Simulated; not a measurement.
Reactions of `C[CH](C)[Ga]([SH])[SH]`.

Gas-phase electronic energies from the program, PBE0-D4/def2-TZVP geometries. CCSD(T)/CBS adds triple-zeta CCSD(T) − MP2 to the extrapolated MP2 energy (def2 sets, frozen cores). This one scheme is used for every species. Functionals use def2-TZVPP. Elements past krypton have def2 core potentials. For Ga, Ge, Hf, Mg, Sn outer-core shells are correlated without core-valence functions, which leaves a few kJ/mol of doubt a bond. Scalar relativity is left out up to krypton. Each species was taken in one conformer, which may not be the lowest.

```json
{"reaction": "`C[CH](C)[Ga]([SH])[SH]` + `C[O][GeH]` → `C[O][Ga]([SH])[SH]` + `C[CH](C)[GeH]`", "CCSD(T)/CBS(def2) (kJ/mol)": "45"}
{"reaction": "`C[CH](C)[Ga]([SH])[SH]` + `SS` → `[SH][Ga]([SH])[SH]` + `CC(C)S`", "CCSD(T)/CBS(def2) (kJ/mol)": "-102"}
{"reaction": "`C[CH](C)[Ga]([SH])[SH]` + `[OH][SnH2][OH]` → `C[CH](C)[Ga]([OH])[SH]` + `[OH][SnH2][SH]`", "CCSD(T)/CBS(def2) (kJ/mol)": "?"}
{"reaction": "`C[CH](C)[Ga]([SH])[SH]` + `[OH][GeH2][F]` → `CC(C)[O][GeH2][F]` + `[SH][GaH][SH]`", "CCSD(T)/CBS(def2) (kJ/mol)": "54"}
{"reaction": "`C[CH](C)[Ga]([SH])[SH]` + `[OH][Ge][OH]` → `[SH][GaH][SH]` + `CC(C)[O][Ge][OH]`", "CCSD(T)/CBS(def2) (kJ/mol)": "52"}
{"reaction": "`C[CH](C)[Ga]([SH])[SH]` + `[NH2][Hf]([Cl])([Cl])[Cl]` → `CC(C)[NH][Hf]([Cl])([Cl])[Cl]` + `[SH][GaH][SH]`", "CCSD(T)/CBS(def2) (kJ/mol)": "?"}
{"reaction": "`C[CH](C)[Ga]([SH])[SH]` + `[F][Mg][Cl]` → `[F][Ga]([SH])[SH]` + `C[CH](C)[Mg][Cl]`", "CCSD(T)/CBS(def2) (kJ/mol)": "124"}
{"reaction": "`C[CH](C)[Ga]([SH])[SH]` + `CC(C)O[SiH2]Cl` → `CC(C)[O][Ga]([SH])[CH](C)C` + `S[SiH2]Cl`", "CCSD(T)/CBS(def2) (kJ/mol)": "87"}
```

(1) Fill in the missing values. (Best estimate.)

Largest T1 diagnostic: 0.016, for `C[O][GeH]`.

Results:

(1) The calculation gave: `C[CH](C)[Ga]([SH])[SH]` + `[OH][SnH2][OH]` → `C[CH](C)[Ga]([OH])[SH]` + `[OH][SnH2][SH]`: -2.0 kJ/mol; `C[CH](C)[Ga]([SH])[SH]` + `[NH2][Hf]([Cl])([Cl])[Cl]` → `CC(C)[NH][Hf]([Cl])([Cl])[Cl]` + `[SH][GaH][SH]`: +37.6 kJ/mol.

Wall times of runs on species here (3 to 24 atoms): PBE0-D4/def2-TZVPP single point (23 runs), 0.5 to 14 s each on 2 to 5 threads, plus one NVIDIA H100 GPU for 6 of the runs; PBE0-D4/def2-TZVP vibrational analysis (18 runs), 5.5 s to 3.8 min each on 2 to 5 threads, plus one NVIDIA H100 GPU for 3 of the runs. They ran on various AMD EPYC and Arm Neoverse processors (where recorded). Some hosts and some GPUs were shared, so the times are rough. The program was a development build.
